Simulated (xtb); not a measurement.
C4H10Zn, charge -1, doublet, at a GFN2-xTB geometry (such geometries of metal compounds can be far from the true shape) (a state made from the parent by changing its charge; the spin is typed, not shown lowest). Base run: GFN2-xTB run with xtb.

Geometry (Å):
```xyz
15

Zn    -0.3593     0.1951     0.9832
C      1.7850    -0.8935     0.4396
C      1.5071    -2.0433    -0.5181
H      2.3906    -1.2755     1.2800
H      2.4221    -0.1566    -0.0771
H      0.9258    -1.6968    -1.3739
H      0.9302    -2.8311    -0.0245
H      2.4222    -2.5220    -0.9204
C     -1.5466     0.7726    -1.0991
C     -0.5845     1.5344    -1.9993
H     -2.4789     1.3570    -1.0078
H     -1.8299    -0.1644    -1.6066
H      0.3431     0.9751    -2.1283
H     -0.3272     2.5040    -1.5626
H     -0.9848     1.7367    -3.0129
```
Charge -1, spin multiplicity 2.
All else is at xtb's defaults.
Base energy -14.27978 Eh.

The base run was repeated with changes; each row names its change, and settings that it needs were set with it.

```csv
change,ΔE vs base (mEh),SCF cycles
base,0.000,12
file = coord,0.000,12
gbsa = chcl3,-79.583,11
acc = 0.0001,0.000,18
etemp = 1000,0.000,12
etemp = 3000,-0.652,12
acc = 0.1,0.000,13
```

ALPB and GBSA are two models with their own fitted parameters for each solvent, which aren't always the measured dielectric constant.
